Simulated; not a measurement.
Exchange energies: the exact (Fock) value of the Kohn-Sham orbitals and density-functional approximations, as 100 (|E| - |E exact|)/|E exact|, negative where the magnitude is too small. Species: Ra2+ [Rn]; Am [Rn] 5f7 7s2; Fr [Rn] 7s1; Ca [Ar] 4s2. All-electron calculation, non-relativistic Kohn-Sham, exchange-only B88, spin-polarised, spherical densities, point nucleus. Program: a radial shooting solver on a logarithmic mesh with Libxc functionals. Every spin shell is full or empty, so the densities are truly spherical. Functionals are evaluated on that one density, not self-consistently.

functional           Ra2+        Am        Fr        Ca
exact (hartree)  -401.072  -454.715  -394.291  -35.1725
LDA                 -3.69     -3.51     -3.70     -7.36
PBEsol              -1.78     -1.67     -1.78     -3.25
WC                  -0.64     -0.57     -0.64     -1.41
AM05                -3.51     -3.34     -3.52     -6.53
B86b                -0.05     -0.01     -0.05     +0.11
G96                 +0.43     +0.48     +0.43     +0.13
EV93                -0.59     -0.55     -0.58     +0.90
SCAN                +0.01     +0.02     +0.01     +0.28
r2SCAN              -0.23     -0.22     -0.23     -0.02
TASK                -1.78     -1.71     -1.79     -3.07

Run times: 4 timed runs behind this needed 0.21 to 0.43 s of wall time each, on one thread (processor not recorded).
